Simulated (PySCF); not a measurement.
Calculation: PBE-D3(BJ)/def2-TZVP // PBE-D3(BJ)/def2-SVP (PySCF). Gas-phase values, no solvent. Excitations are Tamm–Dancoff values on a coarser integration grid. The basis has no diffuse functions, so Rydberg states are missing or too high.

Reference species (SMILES): `FC1(F)C=CC2=C1C=CC2(F)F` (neutral, multiplicity 1).

The LUMO comes out as -3.71 eV and the S1 excitation (TDA) is 2.97 eV.

Changed species: `C1(C2=C(C(=C)C=C2)C=C1)=C` (E = C(=C); the reference has E = C(F)(F)).

Question: Give the shifts of the LUMO and S1 excitation (TDA).

Answer: the LUMO goes up by 0.48 eV, to -3.23 eV; the S1 excitation (TDA) falls by 1.09 eV, to 1.88 eV.
